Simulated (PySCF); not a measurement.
Cost against size for one kind of job: PySCF, PBE0-D3(BJ)/def2-SVP geometry optimisation, gas phase; work: geometry optimisation from a GFN2-xTB start. Hardware: one thread of an Arm Neoverse V1, no GPU, shared host. Times come from a shared host and carry two figures at best.

```csv
species (SMILES),atoms,electrons,basis functions,SCF cycles,gradient evaluations,wall time
C[c+]1cc1,9,28,81,24,4,?
[NH]=[Nb]([Cl])([Cl])[Cl],6,100,104,122,19,1.8 min
C=C1[C@@H]([C@H](F)Cl)[C@@H]1F,13,70,141,72,11,92 s
CCc1ccsc1,15,60,142,33,5,40 s
C#C[C@@H]1CCSC1,15,60,142,27,4,?
Cc1cccccc1=O,17,64,166,37,5,62 s
c1ccc2c(c1)CCO2,17,64,166,31,5,73 s
C1CCC2(C1)CCC2,22,62,182,160,27,7.2 min
C=C/C=C/C(C)(C)C,22,62,182,32,5,81 s
```

**Question.** Estimate the withheld figures.

**Answer.** `C[c+]1cc1`: 6.5 s; `C#C[C@@H]1CCSC1`: 33 s.

**Question.** With all rows, how does the wall time grow with the number of basis functions N?

**Answer.** A straight line through log(time) against log(N) has slope 2.9 between N = 81 and 182, and the rows scatter about it by a factor of about 2.4 (standard error of the fit). This is a fit to these rows, whose iteration counts differ, not the method's formal scaling.

**Question.** Which species took longest, and how many times the shortest run?

**Answer.** `C1CCC2(C1)CCC2`, at 7.2 min: about 66 times the shortest (6.5 s).
